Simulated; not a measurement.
# Ligand exchange: C3H5Br + KNH2 → C3H7N + KBr

Species: C3H5Br `C=CCBr`, singlet; KNH2 `[NH2][K]`, singlet; C3H7N (allylamine) `C=CCN`, singlet; KBr, singlet. The partners trade Br for NH2: C–Br and K–NH2 bonds give way to C–NH2 and K–Br.

Shapes, held fixed at every level: PBE0-D4/def2-TZVP. Flexible molecules stand in one conformer, not always the lowest. Programs: an electronic-structure code. The zero-point and thermal change to 298 K, harmonic and unscaled (PBE0-D4/def2-TZVP), is +12.2 kJ/mol.

Q: Estimate ΔH(298 K) of this reaction.

A: The highest level, CCSD(T)/def2-TZVPP, gives ΔH(298 K) = -220.2 kJ/mol; the levels span -262.6 to -215.1. The column of differences is taken from that level and isn't an error. No measured value is set beside it here. Relativity is left out for Br unless named. Correlated rows may include outer-core shells of Br, K, which these sets cover unevenly.

```
                level                    kind  ΔH(298 K) (kJ/mol)  less CCSD(T)/def2-TZVPP
  BHLYP-D4/def2-TZVPP           global hybrid              -238.9                    -18.7
r2SCAN0-D4/def2-TZVPP           global hybrid              -234.5                    -14.3
   wB97X-V/def2-TZVPP  range-separated hybrid              -229.8                     -9.6
         MP2/def2-SVP     perturbation theory              -257.3                    -37.1
       MP2/def2-TZVPP     perturbation theory              -215.1                     +5.1
        CCSD/def2-SVP   coupled cluster or CI              -262.6                    -42.4
      CCSD/def2-TZVPP   coupled cluster or CI              -227.4                     -7.2
   CCSD(T)/def2-TZVPP   coupled cluster or CI              -220.2                      0.0
```

Run times: 24 timed runs behind this (inputs of 2 to 11 atoms) needed 0.6 to 86 s of wall time each (median 3.1 s), on 2 to 4 threads of Intel Xeon Platinum 8488C (where recorded). For example: CCSD(T)/def2-SVP single point (4 runs), 0.6 to 2.9 s each; PBE0-D4/def2-TZVP vibrational analysis (4 runs), 13 to 86 s each. The times give a sense of scale, and aren't a controlled comparison. Some hosts were shared, and the program was a development build.
